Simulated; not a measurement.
A set of 12 reactions (ligand exchange), with CCSD(T)/CBS values in kJ/mol:

```csv
reaction,ΔE
`BO[SiH2][GeH2][F]` + `NC(F)S` → `BNC(F)S` + `O[SiH2][GeH2][F]`,-4.2
`NC(F)[SiH2]Cl` + `N[SiH2][SiH3]` → `[SiH3][SiH2]N[SiH2]Cl` + `NCF`,-99.1
`[CH3][SnH]([F])[Br]` + NH₃ → `[CH3][SnH]([NH2])[F]` + HBr,111.3
`CC[N](C)[Hf]([Cl])([Cl])[N](C)CC` + HCl → `CC[N](C)[Hf]([Cl])([Cl])[Cl]` + `CCNC`,-81.6
`F[SiH2][NH][AlH2]` + `N=C(N)O` → `N/C(O)=[N]\[AlH2]` + `N[SiH2]F`,-3.6
`C[SiH](O)Cl` + `[NH2][GeH2][OH]` → `[OH][GeH2][NH][SiH](O)Cl` + CH₄,-95.6
`[CH3][Ga]([CH3])[NH2]` + `CN(C)N` → `CN(C)[NH][Ga]([CH3])[CH3]` + NH₃,-4.0
`BCB(C)Cl` + NH₃ → `CB(N)Cl` + `BC`,-106.3
`O[SiH]([SiH3])O[SiH3]` + H₂Te → `O[SiH]([SiH3])[TeH]` + `O[SiH3]`,49.3
`CO[SiH2][O][GeH3]` + H₂Se → `CO[SiH2][SeH]` + `[OH][GeH3]`,60.2
`[SiH3]O[Si]S` + `C[SiH](O)O` → `C[SiH](O)O[SiH3]` + `O[Si]S`,-3.8
`[F][Hf]([F])([F])[F]` + `N=C=O` → `O=C=[N][Hf]([F])([F])[F]` + H–F,37.9
```

Program: an electronic-structure code. Geometries: PBE0-D4/def2-TZVP. ΔE: electronic, gas phase. CCSD(T)/CBS adds triple-zeta CCSD(T) − MP2 to the extrapolated MP2 energy (def2 sets, frozen cores). This one scheme is used for every species. DFT in def2-TZVPP. def2 core potentials past Kr. For Br, Ga, Ge, Hf, Se, Sn, Te outer-core shells are correlated without core-valence functions, which leaves a few kJ/mol of doubt a bond. Scalar relativity is left out up to krypton. One conformer a species, not always the lowest. Close contacts that the SMILES don't draw, and that count in the energies: H···Hf 2.69 Å in `CC[N](C)[Hf]([Cl])([Cl])[N](C)CC`.

**Question.** Give the mean, mean absolute and largest difference (level minus CCSD(T)/CBS, kJ/mol) for: PBE-D4, r2SCAN-D4, PBE0-D4, ωB97X-V, ωB97M-V, B2PLYP, PBE, r2SCAN, MP2/def2-TZVPP, SCS-MP2/def2-TZVPP, CCSD/def2-TZVPP, CCSD(T)/def2-TZVPP, SCS-MP2/def2-QZVPP, HF/CBS(def2). (Best estimate.)

**Answer.** Computed: 
```json
{"level": "PBE-D4", "mean": "-0.8", "mean absolute": "6.4", "largest": "-15.0"}
{"level": "r2SCAN-D4", "mean": "0.4", "mean absolute": "3.7", "largest": "13.4"}
{"level": "PBE0-D4", "mean": "-1.2", "mean absolute": "4.4", "largest": "-9.3"}
{"level": "ωB97X-V", "mean": "1.4", "mean absolute": "4.1", "largest": "12.2"}
{"level": "ωB97M-V", "mean": "0.8", "mean absolute": "3.3", "largest": "9.9"}
{"level": "B2PLYP", "mean": "0.4", "mean absolute": "5.1", "largest": "-13.1"}
{"level": "PBE", "mean": "-0.5", "mean absolute": "9.2", "largest": "-16.9"}
{"level": "r2SCAN", "mean": "0.4", "mean absolute": "4.8", "largest": "14.3"}
{"level": "MP2/def2-TZVPP", "mean": "-1.1", "mean absolute": "3.0", "largest": "8.6"}
{"level": "SCS-MP2/def2-TZVPP", "mean": "0.4", "mean absolute": "3.2", "largest": "7.7"}
{"level": "CCSD/def2-TZVPP", "mean": "1.2", "mean absolute": "3.4", "largest": "12.4"}
{"level": "CCSD(T)/def2-TZVPP", "mean": "0.8", "mean absolute": "3.2", "largest": "8.3"}
{"level": "SCS-MP2/def2-QZVPP", "mean": "0.1", "mean absolute": "2.2", "largest": "4.3"}
{"level": "HF/CBS(def2)", "mean": "2.4", "mean absolute": "15.0", "largest": "-46.3"}
```

The largest T1 diagnostic in the set is 0.018, for `N=C=O` (customary mark 0.02).

CCSD(T)/CBS is a level of theory with its own doubt, and the functionals carry their triple-zeta basis error, so these figures describe this set and don't rank the functionals.

Wall times of runs on species here (2 to 27 atoms): PBE-D4/def2-TZVPP single point (46 runs), 0.2 to 7.5 s each on 2 to 10 threads, plus one NVIDIA H100 GPU for 6 of the runs; r2SCAN-D4/def2-TZVPP single point (46 runs), 0.5 to 13 s each on 2 to 10 threads, plus one NVIDIA H100 GPU for 6 of the runs; B97M-V/def2-TZVPP single point (36 runs), 0.45 to 22 s each on 2 to 10 threads, plus one NVIDIA H100 GPU for 3 of the runs; CCSD(T)/def2-QZVPP single point (15 runs), 0.75 s to 9 min each on 2 to 4 threads, plus one NVIDIA H100 GPU for 5 of the runs; PBE0-D4/def2-TZVP relaxation (46 runs), 0.65 s to 2.6 min each on 2 to 10 threads, plus one NVIDIA H100 GPU for 8 of the runs; PBE0-D4/def2-TZVP vibrational analysis (33 runs), 1.2 s to 6.3 min each on 2 to 4 threads, plus one NVIDIA H100 GPU for 2 of the runs. They ran on various AMD EPYC, Arm Neoverse and Intel Xeon processors (where recorded). Some hosts and some GPUs were shared, and the program was a development build.
